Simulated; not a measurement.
Reactions of GaH₇N₂Sn, SMILES `[NH2][GaH][NH][SnH3]`.

Isolated molecules relaxed with PBE0-D4/def2-TZVP; ΔE leaves out vibrations. CBS: MP2 limit from def2 TZ/QZ plus the TZ coupled-cluster correction, frozen cores. This one scheme is used for every species. def2 core potentials past Kr. For As, Ga, Sn outer-core shells are correlated without core-valence functions, which leaves a few kJ/mol of doubt a bond. Scalar relativity is left out up to krypton. Each species was taken in one conformer, which may not be the lowest.

```json
{"reaction": "`[NH2][GaH][NH][SnH3]` + `[AsH3]` → `[NH2][GaH][AsH2]` + `[NH2][SnH3]`", "CCSD(T)/CBS(def2) (kcal/mol)": "?"}
{"reaction": "`[NH2][GaH][NH][SnH3]` + `O[SiH2]O` → `[NH2][GaH][O][SiH2]O` + `[NH2][SnH3]`", "CCSD(T)/CBS(def2) (kcal/mol)": "-5.9"}
{"reaction": "`[NH2][GaH][NH][SnH3]` + H₂O → `[NH2][GaH][OH]` + `[NH2][SnH3]`", "CCSD(T)/CBS(def2) (kcal/mol)": "0.3"}
{"reaction": "`[NH2][GaH][NH][SnH3]` + `CC=N` → `N=C[CH2][GaH][NH2]` + `[NH2][SnH3]`", "CCSD(T)/CBS(def2) (kcal/mol)": "?"}
{"reaction": "`[NH2][GaH][NH][SnH3]` + `CCF` → `C[CH](F)[GaH][NH2]` + `[NH2][SnH3]`", "CCSD(T)/CBS(def2) (kcal/mol)": "21.2"}
{"reaction": "`[NH2][GaH][NH][SnH3]` + `O[SiH2][SiH3]` → `[SiH3][SiH2][O][SnH3]` + `[NH2][GaH][NH2]`", "CCSD(T)/CBS(def2) (kcal/mol)": "-7.5"}
{"reaction": "`[NH2][GaH][NH][SnH3]` + NH₃ → `[NH2][GaH][NH2]` + `[NH2][SnH3]`", "CCSD(T)/CBS(def2) (kcal/mol)": "4.8"}
{"reaction": "`[NH2][GaH][NH][SnH3]` + H₂S → `[SH][SnH3]` + `[NH2][GaH][NH2]`", "CCSD(T)/CBS(def2) (kcal/mol)": "?"}
{"reaction": "`[NH2][GaH][NH][SnH3]` + `FCS` → `FC[S][SnH3]` + `[NH2][GaH][NH2]`", "CCSD(T)/CBS(def2) (kcal/mol)": "-12.2"}
{"reaction": "`[NH2][GaH][NH][SnH3]` + `CC` → `[NH2][GaH2]` + `CC[NH][SnH3]`", "CCSD(T)/CBS(def2) (kcal/mol)": "31.6"}
```

(1) Fill in the missing values. (Estimate.)

Largest T1 diagnostic: 0.014, for `[NH2][GaH2]`.

Answers

(1) Computed: `[NH2][GaH][NH][SnH3]` + `[AsH3]` → `[NH2][GaH][AsH2]` + `[NH2][SnH3]`: -1.0 kcal/mol; `[NH2][GaH][NH][SnH3]` + `CC=N` → `N=C[CH2][GaH][NH2]` + `[NH2][SnH3]`: +14.8 kcal/mol; `[NH2][GaH][NH][SnH3]` + H₂S → `[SH][SnH3]` + `[NH2][GaH][NH2]`: -12.2 kcal/mol.

Wall-clock times of runs on species here (3 to 13 atoms): PBE0-D4/def2-TZVP relaxation (23 runs), 0.6 s to 2.7 min each on 2 to 4 threads, plus one NVIDIA H100 GPU for one of the runs; PBE0-D4/def2-TZVP vibrational analysis (18 runs), 0.8 s to 3.5 min each on 2 to 4 threads. They ran on various AMD EPYC, Arm Neoverse and Intel Xeon processors (where recorded). Some hosts and some GPUs were shared with other jobs. The program was a development build.
